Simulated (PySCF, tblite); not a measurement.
Isomers of C6H10N2O. All values are computed: GFN2-xTB (tblite) harmonic vibrations without scaling, gas phase. Errors from tens to a few hundred cm⁻¹ against measured bands are possible. One conformer each.

Electronic energies: PBE0/pcSseg-1 single points on the GFN2-xTB geometries (PySCF, gas phase).

```json
{"SMILES": "COc1cc(C)n(C)n1", "electronic energy, lowest = 0 (kJ/mol)": "105.6"}
{"SMILES": "C[C@H](CC#N)CC(N)=O", "electronic energy, lowest = 0 (kJ/mol)": "0.0"}
{"SMILES": "Cc1nnc(C(C)C)o1", "electronic energy, lowest = 0 (kJ/mol)": "73.8"}
{"SMILES": "C=CC1=NNC[C@@H]1OC", "electronic energy, lowest = 0 (kJ/mol)": "249.4"}
{"SMILES": "COc1c(C)cnn1C", "electronic energy, lowest = 0 (kJ/mol)": "133.2"}
```

Task: How do GFN2-xTB zero-point energies change the relative energies?

Result: 
```csv
SMILES,ZPE (kJ/mol),of it from modes above 1550 cm⁻¹,electronic (kJ/mol),"with ZPE, lowest = 0 (kJ/mol)",lowest mode (cm⁻¹),rings
C[C@H](CC#N)CC(N)=O,405.5,210.1,0.0,0.0,32,0
Cc1nnc(C(C)C)o1,409.2,200.3,73.8,77.4,12i,1
COc1cc(C)n(C)n1,406.8,190.0,105.6,106.9,93,1
COc1c(C)cnn1C,407.0,190.2,133.2,134.6,23,1
C=CC1=NNC[C@@H]1OC,404.4,200.9,249.4,248.3,80,1
```

The zero-point energies span 4.8 kJ/mol, from `C=CC1=NNC[C@@H]1OC` to `Cc1nnc(C(C)C)o1`. Slightly imaginary modes are left out of the zero-point energy: `Cc1nnc(C(C)C)o1` 12.4i cm⁻¹. The order is unchanged.

Task: And how do the electronic energies of GFN2-xTB itself compare?

Result: `C[C@H](CC#N)CC(N)=O` 84.6; `Cc1nnc(C(C)C)o1` 0.0; `COc1cc(C)n(C)n1` 8.3; `COc1c(C)cnn1C` 33.5; `C=CC1=NNC[C@@H]1OC` 191.1 kJ/mol, lowest = 0. Against the energies above, taken from the same isomer `C[C@H](CC#N)CC(N)=O`, the largest difference is 184.3 kJ/mol.

Task: What do entropy and thermal enthalpy add at 298.15 K and 1 bar (rigid rotor, harmonic oscillator, one conformer each)?

Result: 
```tsv
SMILES	point group	symmetry number	S (J/(mol K))	H − H(0) (kJ/mol)	ZPE + H − H(0) − TS (kJ/mol)
C[C@H](CC#N)CC(N)=O	C1	1	420.9	29.68	309.7
COc1cc(C)n(C)n1	Cs	1	403.3	28.45	315.0
C=CC1=NNC[C@@H]1OC	C1	1	393.7	27.00	314.1
```

Not tabulated: `Cc1nnc(C(C)C)o1` (lowest mode only 12i cm⁻¹); `COc1c(C)cnn1C` (lowest mode only 23 cm⁻¹).

Wall time of the runs with 19 atoms in the input, where recorded: PBE0/pcSseg-1 NMR shielding in PySCF (5 runs), 35 s to 2 min each. They ran on one thread of Arm Neoverse N1 or Arm Neoverse V1 (where recorded). Each time covers all that its run computed. Some hosts were shared with other jobs, which can slow a run.
